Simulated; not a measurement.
Lr3+, configuration [Rn] 5f14 (the NIST ground configuration).

All-electron calculation, scalar-relativistic Kohn-Sham, OLYP, spin-unpolarised, spherical densities, finite nucleus; Fermi nuclear charge, rms radius 5.95 fm (estimated from 0.836 A^(1/3) + 0.57 fm). Program: a radial shooting solver on a logarithmic mesh with Libxc functionals.

Energy parts (hartree):
total: -37501.9879
kinetic: 46612.9152
electron-nucleus: -97156.2344
Hartree: 13634.6045
exchange-correlation: -593.2732

Orbitals (lengths in bohr, moments of r in powers of bohr; r(90%) holds 90 % of the orbital's charge):
orbital  occ.  eigenvalue (hartree)   <1/r>      <r>  r(90%)
1s          2             -5650.421   153.0  0.01143  0.0215
2s          2             -1106.833   36.14  0.04791  0.0753
2p          6             -877.0866   27.99  0.04633  0.0761
3s          2             -289.9474   13.14   0.1241   0.183
3p          6             -227.7338   10.90   0.1311   0.196
3d         10             -183.0036   9.955   0.1201   0.186
4s          2             -79.22252   5.764   0.2658   0.380
4p          6             -58.99498   4.890   0.2916   0.420
4d         10             -41.94181   4.405   0.3010   0.443
4f         14             -25.02345   4.064   0.2894   0.443
5s          2             -19.26230   2.688   0.5349   0.753
5p          6             -12.70727   2.262   0.6100   0.866
5d         10              -6.77805   1.905   0.7014    1.02
6s          2              -3.55965   1.141    1.169    1.66
6p          6              -2.03985  0.8733    1.479    2.13
5f         14              -1.39359   1.356   0.9778    1.55

The highest occupied level is 5f at -37.922 eV. The electron density at the nucleus is 1.783e+07 e/bohr^3 (large components only).

The run behind this took 0.23 s of wall time on one thread (processor not recorded).
